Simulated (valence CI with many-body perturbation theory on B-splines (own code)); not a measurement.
Values are calculated unless marked as measured or tabulated.
Level structure of Md87+

Level of theory: relativistic CI+MBPT: four valence electrons over a frozen Dirac-Fock core [Ne], a basis of 11 s, 11 p, 10 d, 8 f, 5 g, 2 h functions for each j, with the one-electron correlation potential Σ1 (screened to all orders), the two-electron term Σ2, the three-electron term Σ3, Breit, model QED; selected single and double excitations, second order for the rest, scaled by the run's own slope (own B-spline code, finite nucleus).

The last digits are not significant, and no measured levels were compared; by estimate large intervals hold to a few tenths of a per cent, small ones and those within an open d or f shell to about a per cent. Among the levels kept, up to 630 cm⁻¹ of a level comes from second order outside the variational space, and about a tenth of that is noise between levels of different J, which matters for small intervals.

Levels 136 to 165 of 165, with energies above the lowest level, (3s^2 3p1/2^2) J=0. "Leading %" is the weight of the configuration and term that name the level; weights of strongly mixed levels are sums over their largest components and can fall short. In the jj column 3d3/2^4 stands for four electrons in 3d with j = 3/2.

| No. | Configuration | Term | J | E (eV) | Leading % | Second component | Leading jj |
| --- | --- | --- | --- | --- | --- | --- | --- |
| 136 | 3p³3d | ⁵D° | 0 | 5987.2 | 47 | 21 % 3p³3d ³P° | 3p1/2 3p3/2^2 3d3/2 (86 %) |
| 137 | 3p³3d | ³F° | 3 | 5993.9 | 32 | 29 % 3p³3d ³G° | 3p1/2 3p3/2^2 3d3/2 (92 %) |
| 138 | 3s3p²3d | ⁵F | 5 | 5994.0 | 64 | 36 % 3s3p²3d ³G | 3s 3p3/2^2 3d5/2 (100 %) |
| 139 | 3p³3d | ³G° | 4 | 5995.1 | 41 | 32 % 3p³3d ¹G° | 3p1/2 3p3/2^2 3d3/2 (82 %) |
| 140 | 3s3p²3d | ³F | 4 | 5999.3 | 50 | 37 % 3s3p²3d ⁵D | 3s 3p3/2^2 3d5/2 (100 %) |
| 141 | 3s3p3d² | ⁵D° | 1 | 6013.6 | 26 | 14 % 3s3p3d² ⁵F° | 3s 3p3/2 3d3/2^2 (69 %) |
| 142 | 3p³3d | ⁵D° | 2 | 6013.6 | 18 | 13 % 3s3p3d² ⁵F° | 3s 3p3/2 3d3/2^2 (51 %) |
| 143 | 3p³3d | ³D° | 3 | 6022.6 | 13 | 12 % 3s3p3d² ⁵F° | 3s 3p3/2 3d3/2^2 (55 %) |
| 144 | 3p³3d | ³F° | 2 | 6026.2 | 60 | 16 % 3p³3d ¹D° | 3p1/2 3p3/2^2 3d3/2 (87 %) |
| 145 | 3s3p²3d | ³P | 0 | 6034.3 | 70 | 25 % 3s3p²3d ¹S | 3s 3p3/2^2 3d5/2 (98 %) |
| 146 | 3s3p3d² | ⁵D° | 0 | 6035.9 | 64 | 20 % 3s3p3d² ³P° | 3s 3p3/2 3d3/2^2 (86 %) |
| 147 | 3s3p²3d | ³P | 1 | 6044.0 | 44 | 18 % 3s3p²3d ³S | 3s 3p3/2^2 3d5/2 (99 %) |
| 148 | 3s3p²3d | ³D | 3 | 6045.7 | 41 | 19 % 3s3p²3d ¹F | 3s 3p3/2^2 3d5/2 (99 %) |
| 149 | 3s3p3d² | ⁵G° | 3 | 6047.5 | 13 | 10 % 3s3p3d² ³G° | 3s 3p3/2 3d3/2^2 (65 %) |
| 150 | 3s3p3d² | ³F° | 4 | 6052.2 | 24 | 22 % 3s3p3d² ³G° | 3s 3p3/2 3d3/2^2 (82 %) |
| 151 | 3p³3d | ³P° | 1 | 6054.2 | 16 | 16 % 3p³3d ³S° | 3p1/2 3p3/2^2 3d3/2 (64 %) |
| 152 | 3s3p3d² | ⁵F° | 2 | 6056.3 | 14 | 12 % 3p³3d ³D° | 3s 3p3/2 3d3/2^2 (63 %) |
| 153 | 3p³3d | ³D° | 1 | 6069.0 | 19 | 16 % 3s3p3d² ⁵D° | 3p1/2 3p3/2^2 3d3/2 (67 %) |
| 154 | 3s3p²3d | ³P | 2 | 6070.0 | 34 | 29 % 3s3p²3d ³D | 3s 3p3/2^2 3d5/2 (98 %) |
| 155 | 3s3p²3d | ³D | 3 | 6070.8 | 73 | 6 % 3s3p²3d ³F | 3s 3p3/2^2 3d5/2 (99 %) |
| 156 | 3s3p²3d | ³F | 4 | 6077.3 | 60 | 17 % 3s3p²3d ¹G | 3s 3p3/2^2 3d5/2 (99 %) |
| 157 | 3s3p3d² | ³P° | 2 | 6090.3 | 24 | 14 % 3s3p3d² ⁵P° | 3s 3p3/2 3d3/2^2 (68 %) |
| 158 | 3s3p²3d | ³D | 3 | 6090.3 | 50 | 17 % 3s3p²3d ¹F | 3s 3p3/2^2 3d5/2 (99 %) |
| 159 | 3s3p²3d | ¹D | 2 | 6093.4 | 45 | 29 % 3s3p²3d ³D | 3s 3p3/2^2 3d5/2 (99 %) |
| 160 | 3s3p3d² | ³D° | 1 | 6106.6 | 24 | 10 % 3s3p3d² ¹P° | 3s 3p3/2 3d3/2^2 (75 %) |
| 161 | 3s3p3d² | ³F° | 2 | 6107.0 | 35 | 14 % 3s3p3d² ¹D° | 3s 3p3/2 3d3/2^2 (83 %) |
| 162 | 3s3p²3d | ¹P | 1 | 6111.4 | 36 | 29 % 3s3p²3d ³P | 3s 3p3/2^2 3d5/2 (99 %) |
| 163 | 3s3p3d² | ³G° | 3 | 6115.0 | 30 | 12 % 3s3p3d² ¹F° | 3s 3p3/2 3d3/2^2 (72 %) |
| 164 | 3s3p²3d | ¹D | 2 | 6128.8 | 33 | 26 % 3s3p²3d ³P | 3s 3p3/2^2 3d5/2 (98 %) |
| 165 | 3s3p3d² | ³P° | 1 | 6155.9 | 19 | 16 % 3s3p3d² ¹P° | 3s 3p3/2 3d3/2^2 (76 %) |

The calculation behind this took 2.1 min (wall time) on one thread of Arm Neoverse V1. The host was shared with other jobs.
